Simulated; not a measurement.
Reaction (redistribution): `OC[CH2][SnH3]` + `C=[C]([AlH2])[SiH2]O` → `C=[C]([AlH2])[SnH3]` + `OCC[SiH2]O`

Program: an electronic-structure code. Geometries: PBE0-D4/def2-TZVP. ΔE: electronic, gas phase. CCSD(T)/CBS adds triple-zeta CCSD(T) − MP2 to the extrapolated MP2 energy (def2 sets, frozen cores). DFT in def2-TZVPP. Elements past krypton have def2 core potentials. For Sn outer-core shells are correlated without core-valence functions, which leaves a few kJ/mol of doubt a bond. Each species was taken in one conformer, which may not be the lowest.

```
               species  r2SCAN energy (Eh)
       `OC[CH2][SnH3]`          -370.56674
`C=[C]([AlH2])[SiH2]O`          -687.51523
 `C=[C]([AlH2])[SnH3]`          -537.11416
          `OCC[SiH2]O`          -520.97027
```

Q: Work out ΔE.

A: ΔE = (-537.11416) + (-520.97027) − (-370.56674) − (-687.51523) = -0.00246 Eh = -1.5 kcal/mol. CCSD(T)/CBS gives -1.4 kcal/mol.

Largest T1 diagnostic among the species: 0.013.

In def2-TZVPP, CCSD(T) changes the Hartree–Fock value by −1.3 kcal/mol (the triples alone add −0.3 kcal/mol) and MP2 changes it by −1.2 kcal/mol.

Wall times of runs on species here (11 to 13 atoms): PBE0-D4/def2-TZVPP single point (4 runs), 2.2 to 3.6 s each; PBE0-D4/def2-TZVP vibrational analysis, 2.9 min. They ran on 4 threads of Arm Neoverse V2 or Intel Xeon Platinum 8488C (where recorded). Some hosts were shared, so the times are rough. The program was a development build.
